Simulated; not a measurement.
Reactions of AlH₆NSeSi (`N[SiH2][AlH][SeH]`).

Isolated molecules relaxed with PBE0-D4/def2-TZVP; ΔE leaves out vibrations. CCSD(T)/CBS adds triple-zeta CCSD(T) − MP2 to the extrapolated MP2 energy (def2 sets, frozen cores). This one scheme is used for every species. For Se outer-core shells are correlated without core-valence functions, which leaves a few kJ/mol of doubt a bond. Scalar relativity is left out up to krypton. Each species was taken in one conformer, which may not be the lowest.

| reaction | CCSD(T)/CBS(def2) (kJ/mol) |
| --- | --- |
| `N[SiH2][AlH][SeH]` + `CC[SiH3]` → `CC[SiH2][SeH]` + `N[SiH2][AlH2]` | ? |
| `N[SiH2][AlH][SeH]` + `OBF` → `N[SiH2]OBF` + `[AlH2][SeH]` | -114 |
| `N[SiH2][AlH][SeH]` + ethane → `C[CH2][AlH][SeH]` + `N[SiH3]` | 5 |
| `N[SiH2][AlH][SeH]` + `N[SiH](O)F` → `N[SiH2]O[SiH](N)F` + `[AlH2][SeH]` | -134 |
| `N[SiH2][AlH][SeH]` + `N[SiH](F)S` → `N[SiH2]S[SiH](N)F` + `[AlH2][SeH]` | -82 |
| `N[SiH2][AlH][SeH]` + `N[Si](O)(Cl)Cl` → `N[SiH2]O[Si](N)(Cl)Cl` + `[AlH2][SeH]` | -139 |
| `N[SiH2][AlH][SeH]` + `O[SiH2][SiH3]` → `O[SiH]([SiH3])[SeH]` + `N[SiH2][AlH2]` | ? |
| `N[SiH2][AlH][SeH]` + `C1[SiH2]S1` → `[SeH][SiH]1CS1` + `N[SiH2][AlH2]` | 65 |
| `N[SiH2][AlH][SeH]` + `CO[SiH2]F` → `F[SiH2]OC[SeH]` + `N[SiH2][AlH2]` | 173 |
| `N[SiH2][AlH][SeH]` + PH₃ → `P[SeH]` + `N[SiH2][AlH2]` | ? |

Question: Fill in the missing values. (Estimate.)

Answer: Computed: `N[SiH2][AlH][SeH]` + `CC[SiH3]` → `CC[SiH2][SeH]` + `N[SiH2][AlH2]`: +65.2 kJ/mol; `N[SiH2][AlH][SeH]` + `O[SiH2][SiH3]` → `O[SiH]([SiH3])[SeH]` + `N[SiH2][AlH2]`: +56.1 kJ/mol; `N[SiH2][AlH][SeH]` + PH₃ → `P[SeH]` + `N[SiH2][AlH2]`: +118.4 kJ/mol.

Largest T1 diagnostic: 0.013, for `OBF`.

Wall times of runs on species here (4 to 13 atoms): PBE0-D4/def2-TZVP relaxation (24 runs), 2.5 s to 3.9 min each on 2 to 4 threads, plus one NVIDIA H100 GPU for 4 of the runs; PBE0-D4/def2-TZVP vibrational analysis (15 runs), 8.5 s to 2.2 min each on 2 to 4 threads. They ran on various AMD EPYC, Arm Neoverse and Intel Xeon processors (where recorded). Some hosts and some GPUs were shared with other jobs. The program was a development build.
